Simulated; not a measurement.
A geometry optimisation of C2H8MgSn with r2SCAN-D4/def2-SVP

The starting geometry of this gas-phase singlet was optimised with GFN2-xTB.

```xyz
12

C    -2.2618    0.9480   -0.2717
C    -0.5065   -2.1467   -0.3634
Mg   -1.8808   -0.9242    1.1293
Sn   -0.0579    0.1626   -0.6409
H    -2.4668    1.3799    0.7220
H    -3.0862    0.2649   -0.5355
H    -2.3409    1.7774   -0.9695
H    -2.6131   -1.3778    2.4008
H    -0.4984   -0.0373   -2.3171
H    -0.2117   -2.5881    0.6031
H    -1.5236   -2.4924   -0.6126
H     0.1433   -2.6080   -1.1024
```

Problem. Predict what becomes of its bonds when it is optimised with r2SCAN-D4/def2-SVP.

Solution. A new bond forms, giving a structure with H6 bridging C1 and Mg3, H9 bridging Sn4 and Mg3, H11 bridging Mg3 and C2, given below by its coordinates. Distances that change by over a tenth: Mg3–H8 (1.54 → 1.70 Å). Contacts that close: Mg3–H9 (3.82 → 1.94 Å).

The energy falls by 0.90 eV over 34 steps:

```
step  E − E(last) (eV)
   1             0.902
   5             0.510
   8             0.456
  12             0.410
  16             0.173
  19             0.065
  23             0.018
  27             0.001
  30             0.000
  34             0.000
```

Final geometry (Å):

```xyz
12

C    -1.8443    1.0159    0.0495
C    -0.2255   -1.8378   -0.0358
Mg   -2.6025   -1.2890   -0.3666
Sn   -0.4394   -0.0282   -1.4986
H    -1.1054    1.4694    0.7297
H    -2.6021    0.5911    0.7491
H    -2.3596    1.8374   -0.4736
H    -3.9342   -2.0658    0.3527
H    -1.9920   -0.8890   -2.1607
H     0.5604   -1.4670    0.6419
H    -0.9610   -2.3017    0.6629
H     0.2010   -2.6770   -0.6083
```

No frequencies were run, so the end isn't proven a minimum. Atoms past krypton carry core potentials, without spin–orbit terms. Run with an electronic-structure code, 120 s on 2 threads of Arm Neoverse V1, with other jobs on the host.
